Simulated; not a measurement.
Program: an electronic-structure code.

Basis-set series for C₃H₁₀N₂O₂W, SMILES `C[N]=[W]([OH])(=[N]C)[O]C`. Total charge 0; spin multiplicity 1. W: def2 effective core potential. The structure was optimised at the PBE0-D4/def2-TZVP level. It is one conformer, not always the lowest.

Z-matrix (Å, degrees):
```
W
O 1 1.891
N 1 1.753 2 108.7
N 1 1.752 2 108.2 3 120.4
C 1 3.050 2 18.9 3 123.3
O 1 1.917 2 112.6 3 -120.8
C 3 1.416 1 163.1 2 110.1
C 4 1.417 1 160.8 2 -124.9
H 5 1.095 1 115.2 2 -83.8
H 5 1.094 1 125.6 2 56.4
H 5 1.095 1 86.4 2 167.1
H 6 0.959 1 119.8 2 104.5
H 7 1.096 3 111.9 1 9.6
H 7 1.096 3 110.9 1 -111.1
H 7 1.096 3 110.5 1 129.7
H 8 1.096 4 110.5 1 127.9
H 8 1.096 4 110.7 1 -113.1
H 8 1.096 4 111.9 1 7.6
```

```tsv
functional	basis	functions	energy (Eh)	HOMO (eV)	LUMO (eV)
PBE0-D4	def2-TZVPP	413	-447.24320	-6.61	-0.20
PBE0-D4	def2-QZVPP	780	-447.26538	-6.64	-0.29
ωB97M-V	def2-TZVPP	413	-447.42224	-8.82	1.42
ωB97M-V	def2-QZVPP	780	-447.44363	-8.84	0.86
```

Problem. Give the rows for def2-SVP. (An estimate is asked.)

Solution. The calculation gave: 
```csv
functional,basis,functions,energy (Eh),HOMO (eV),LUMO (eV)
PBE0-D4,def2-SVP,180,-446.77841,-6.55,-0.12
ωB97M-V,def2-SVP,180,-446.93966,-8.75,1.68
```

Positive LUMOs are unbound and depend on the basis.

Wall-clock times of runs on this molecule (18 atoms): PBE0-D4/def2-SVP single point, 3.4 s on 4 threads; PBE0-D4/def2-TZVP relaxation, 63 s on one NVIDIA H100 GPU, with 4 threads. The processor was AMD EPYC 7R13. The hosts and some GPUs were shared, so the times are rough. The program was a development build.
